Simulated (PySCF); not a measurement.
C4H14BN, neutral, multiplicity 1. Atoms are numbered in the order given.

```xyz
20

B      0.8591     0.4372     0.1229
H      1.9192    -0.1528    -0.1188
C      0.8438     1.0314     1.6281
H      1.6869     1.7331     1.7409
H      0.9821     0.2679     2.4176
H     -0.0652     1.6075     1.8823
C      0.4759     1.5113    -1.0214
H      1.2564     2.2904    -1.0345
H     -0.4762     2.0428    -0.8382
H      0.4392     1.1091    -2.0495
C     -0.1054    -1.6517    -1.1215
N     -0.2283    -0.8359     0.0897
C     -1.6178    -0.4420     0.3432
H     -0.7552    -2.5398    -1.0730
H     -0.3904    -1.0436    -1.9893
H      0.9422    -1.9528    -1.2407
H      0.0867    -1.4001     0.8808
H     -2.2767    -1.3221     0.4068
H     -1.9577     0.2046    -0.4756
H     -1.6683     0.1275     1.2785
```
Charge 0, spin multiplicity 1.

Geometry optimised at PBE0-D3(BJ)/def2-SVP.

All values below come from PySCF with PBE0/pcSseg-1.

GIAO shieldings, no solvent; atoms listed in one row are averaged. δ = σ(ref) − σ: ¹¹B against BF3 (σ = 88.8 ppm); ¹H against TMS (σ = 31.56 ppm); ¹³C against TMS (σ = 186.3 ppm); ¹⁵N against NH3 (σ = 267.4 ppm), references at their B3LYP-D3(BJ)/def2-TZVP geometries, non-relativistic.

Problem. Estimate the chemical shifts. (Estimate from the structure and the level; the computed values follow.)

Solution. 
| nucleus | atoms | count | δ (ppm) |
|---|---|---|---|
| ¹¹B | B1 | 1 | -20.1 |
| ¹H | H14, H15, H16 | 3 | 2.78 |
| ¹H | H2 | 1 | 2.68 |
| ¹H | H18, H19, H20 | 3 | 2.52 |
| ¹H | H17 | 1 | 2.34 |
| ¹H | H4, H5, H6 | 3 | 0.10 |
| ¹H | H8, H9, H10 | 3 | -0.03 |
| ¹³C | C11 | 1 | 44.1 |
| ¹³C | C13 | 1 | 36.9 |
| ¹³C | C3 | 1 | 10.3 |
| ¹³C | C7 | 1 | 1.2 |
| ¹⁵N | N12 | 1 | 65.4 |
